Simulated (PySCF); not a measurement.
**Ionisation energy of Md⁶⁷⁺ by level of theory**

Md⁶⁷⁺ [Ar] 3d10 4s2 4p4 [4p1/2^2 4p3/2^2, M_J = 2] → Md⁶⁸⁺ [Ar] 3d10 4s2 4p3 [4p1/2^2 4p3/2^1, M_J = 3/2], as a difference of total energies. Calculation: PySCF 2.14, in an even-tempered Gaussian basis (15 s from 13 bohr⁻², ratio 2.8; 14 p from 17 bohr⁻², ratio 2.8; 8 d from 30 bohr⁻², ratio 2.8; 4 f from 72 bohr⁻², ratio 3); the two-component X2C-1e Hamiltonian. Correlated levels: [Ne] frozen; the 66 highest virtual spinors dropped. "Screened" scales the spin-orbit matrix elements by Boettger's factors to mimic the two-electron term; Breit and QED terms are absent.

```
                    method  ionisation energy (eV)
           GHF (spin-free)                  5001.6
          GMP2 (spin-free)                  5003.0
 GHF (screened spin-orbit)                  4880.8
GMP2 (screened spin-orbit)                  4881.8
```

Breit and QED terms and the two-electron picture change are absent.

The spin-free rows relax to the high-spin LS determinant and lack the spin-orbit shift.

The labels give the starting determinants; with spin-orbit coupling the two ends relaxed to ⟨J²⟩ = 6.00, ⟨L²⟩ = 3.54, ⟨S²⟩ = 1.60 and ⟨J²⟩ = 3.75, ⟨L²⟩ = 2.83, ⟨S²⟩ = 1.64.

For comparison: 4890 ± 40 eV (theoretical estimate listed by NIST; NIST Atomic Spectra Database, ionization energies).
